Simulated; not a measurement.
Isolated molecules relaxed with PBE0-D4/def2-TZVP; ΔE leaves out vibrations. CCSD(T)/CBS adds triple-zeta CCSD(T) − MP2 to the extrapolated MP2 energy (def2 sets, frozen cores). This one scheme is used for every species. Functionals use def2-TZVPP. B3LYP here is the variant with VWN-RPA as its local correlation; programs differ in this. HSE06 is defined as in plane-wave codes. One conformer a species, not always the lowest.

Consider the cleavage of the Al–Si bond: `[SiH3][Al]([SiH3])[SiH3]` + `C=N` → `C=[N][Al]([SiH3])[SiH3]` + SiH₄.

```json
{"level": "LDA (SPW92)", "ΔE (kcal/mol)": "-18.7", "difference from CCSD(T)/CBS": "-0.2"}
{"level": "PBE-D4", "ΔE (kcal/mol)": "-16.6", "difference from CCSD(T)/CBS": "1.9"}
{"level": "revPBE-D4", "ΔE (kcal/mol)": "-16.6", "difference from CCSD(T)/CBS": "1.9"}
{"level": "BLYP-D4", "ΔE (kcal/mol)": "-21.3", "difference from CCSD(T)/CBS": "-2.8"}
{"level": "r2SCAN-D4", "ΔE (kcal/mol)": "-19.8", "difference from CCSD(T)/CBS": "-1.3"}
{"level": "B97M-V", "ΔE (kcal/mol)": "-19.4", "difference from CCSD(T)/CBS": "-0.9"}
{"level": "PBE0-D4", "ΔE (kcal/mol)": "-16.3", "difference from CCSD(T)/CBS": "2.2"}
{"level": "r2SCANh-D4", "ΔE (kcal/mol)": "-19.5", "difference from CCSD(T)/CBS": "-1.0"}
{"level": "r2SCAN0-D4", "ΔE (kcal/mol)": "-19.0", "difference from CCSD(T)/CBS": "-0.5"}
{"level": "BHLYP-D4", "ΔE (kcal/mol)": "-20.8", "difference from CCSD(T)/CBS": "-2.3"}
{"level": "CAM-B3LYP-D4", "ΔE (kcal/mol)": "-21.7", "difference from CCSD(T)/CBS": "-3.2"}
{"level": "ωB97X-V", "ΔE (kcal/mol)": "-18.7", "difference from CCSD(T)/CBS": "-0.2"}
{"level": "ωB97M-V", "ΔE (kcal/mol)": "-20.2", "difference from CCSD(T)/CBS": "-1.7"}
{"level": "B2PLYP", "ΔE (kcal/mol)": "-21.2", "difference from CCSD(T)/CBS": "-2.7"}
{"level": "PBE-QIDH", "ΔE (kcal/mol)": "-18.1", "difference from CCSD(T)/CBS": "0.4"}
{"level": "PBE", "ΔE (kcal/mol)": "-16.7", "difference from CCSD(T)/CBS": "1.8"}
{"level": "revPBE", "ΔE (kcal/mol)": "-16.0", "difference from CCSD(T)/CBS": "2.5"}
{"level": "BLYP", "ΔE (kcal/mol)": "-21.3", "difference from CCSD(T)/CBS": "-2.8"}
{"level": "r2SCAN", "ΔE (kcal/mol)": "-19.8", "difference from CCSD(T)/CBS": "-1.3"}
{"level": "PBE0", "ΔE (kcal/mol)": "-16.4", "difference from CCSD(T)/CBS": "2.1"}
{"level": "B3LYP", "ΔE (kcal/mol)": "-20.9", "difference from CCSD(T)/CBS": "-2.4"}
{"level": "r2SCANh", "ΔE (kcal/mol)": "-19.5", "difference from CCSD(T)/CBS": "-1.0"}
{"level": "r2SCAN0", "ΔE (kcal/mol)": "-19.0", "difference from CCSD(T)/CBS": "-0.5"}
{"level": "HSE06", "ΔE (kcal/mol)": "-16.4", "difference from CCSD(T)/CBS": "2.1"}
{"level": "BHLYP", "ΔE (kcal/mol)": "-21.3", "difference from CCSD(T)/CBS": "-2.8"}
{"level": "LC-ωPBE", "ΔE (kcal/mol)": "-17.7", "difference from CCSD(T)/CBS": "0.8"}
{"level": "RPA@PBE/def2-TZVPP", "ΔE (kcal/mol)": "-18.0", "difference from CCSD(T)/CBS": "0.5"}
{"level": "HF/def2-SVP", "ΔE (kcal/mol)": "-21.8", "difference from CCSD(T)/CBS": "-3.3"}
{"level": "CCSD/def2-SVP", "ΔE (kcal/mol)": "-19.8", "difference from CCSD(T)/CBS": "-1.3"}
{"level": "CCSD(T)/def2-SVP", "ΔE (kcal/mol)": "-20.1", "difference from CCSD(T)/CBS": "-1.6"}
{"level": "HF/def2-TZVPP", "ΔE (kcal/mol)": "-21.2", "difference from CCSD(T)/CBS": "-2.7"}
{"level": "MP2/def2-TZVPP", "ΔE (kcal/mol)": "-21.3", "difference from CCSD(T)/CBS": "-2.8"}
{"level": "SCS-MP2/def2-TZVPP", "ΔE (kcal/mol)": "-21.3", "difference from CCSD(T)/CBS": "-2.8"}
{"level": "CCSD/def2-TZVPP", "ΔE (kcal/mol)": "-18.6", "difference from CCSD(T)/CBS": "-0.1"}
{"level": "HF/def2-QZVPP", "ΔE (kcal/mol)": "-21.4", "difference from CCSD(T)/CBS": "-2.9"}
{"level": "MP2/def2-QZVPP", "ΔE (kcal/mol)": "-21.3", "difference from CCSD(T)/CBS": "-2.8"}
{"level": "SCS-MP2/def2-QZVPP", "ΔE (kcal/mol)": "-21.3", "difference from CCSD(T)/CBS": "-2.8"}
{"level": "HF/CBS(def2)", "ΔE (kcal/mol)": "-21.4", "difference from CCSD(T)/CBS": "-2.9"}
{"level": "MP2/CBS(def2)", "ΔE (kcal/mol)": "-21.2", "difference from CCSD(T)/CBS": "-2.7"}
{"level": "CCSD/CBS(def2)", "ΔE (kcal/mol)": "-18.5", "difference from CCSD(T)/CBS": "0.0"}
{"level": "CCSD(T)/CBS", "ΔE (kcal/mol)": "-18.5", "difference from CCSD(T)/CBS": "0"}
```

Largest T1 diagnostic among the species: 0.016.

From r2SCAN to r2SCAN0 (25 % exact exchange), in def2-TZVPP and without D4, ΔE moves by +0.8 kcal/mol. At CCSD(T), def2-SVP lies −1.6 kcal/mol from the extrapolated value and def2-TZVPP −0.1 kcal/mol. Leaving LDA and LC-ωPBE aside and taking each functional with its dispersion term where it has one, the values, not all of them listed here, spread over 5.4 kcal/mol, from CAM-B3LYP-D4 to HSE06-D4. LDA lies −2.0 kcal/mol from PBE without D4.

CCSD(T)/CBS has its own doubt, a few kJ/mol and more with outer-core shells, so smaller differences from it don't rank the levels.

Wall-clock times of runs on species here (5 to 13 atoms): BLYP-D4/def2-TZVPP single point (4 runs), 0.5 to 3.2 s each; PBE0-D4/def2-TZVPP single point (4 runs), 0.45 to 3.8 s each; B3LYP-D4/def2-TZVPP single point (4 runs), 0.65 to 6.5 s each; r2SCANh-D4/def2-TZVPP single point (4 runs), 1.1 to 8 s each; PBE0-D4/def2-TZVP relaxation (4 runs), 2 s to 7.6 min each; PBE0-D4/def2-TZVP vibrational analysis (4 runs), 9 s to 4.7 min each. They ran on 2 to 4 threads of Arm Neoverse V2 (where recorded). Some hosts were shared, so the times are rough. The program was a development build.
